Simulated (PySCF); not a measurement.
A GIAO shielding run with PySCF 2.14 (density fitting, non-relativistic, gas phase) on `C#C[SiH2]O/C=C\CC=C`, C7H10OSi:

```
$ OMP_NUM_THREADS=1 python probes_run.py task.json out

{"job": {"kind": "nmr", "xc": "HF", "basis": "pcSseg-1", "pop": false}, "charge": 0, "multiplicity": 1}
C      4.492187     1.529804     0.014966
C      3.803444     0.545478    -0.179747
Si     2.760738    -0.938276    -0.451015
O      1.149231    -0.529723    -0.283299
C      0.601448     0.214005     0.712457
C     -0.703768     0.188001     0.995108
C     -1.721110    -0.644815     0.274958
C     -2.728487     0.196880    -0.452718
C     -4.041117     0.201203    -0.217822
H      5.104069     2.398759     0.183966
H      2.912652    -1.437780    -1.838789
H      3.151231    -1.975864     0.544369
H      1.295668     0.861836     1.262754
H     -1.052189     0.850429     1.792457
H     -1.195161    -1.295925    -0.442334
H     -2.246059    -1.301984     0.989863
H     -2.318727     0.863230    -1.222315
H     -4.485322    -0.444381     0.547481
H     -4.721858     0.844442    -0.781650
```

Hardware: 1 thread of an Arm Neoverse N1, shared host.

Task: How large is the calculation?

Result: 74 electrons, 210 basis functions and 1107 auxiliary functions.

Task: How long does it take, and how much memory does it need?

Result: 36 s of wall time, with 13 SCF cycles and 8 response iterations; peak memory 0.96 GiB. Times on a shared host scatter by some tens of per cent.

Task: And these other runs on the same molecule and hardware: GIAO shielding at PBE0/pcSseg-1?

Result: PBE0/pcSseg-1: 210 functions, 67 s.
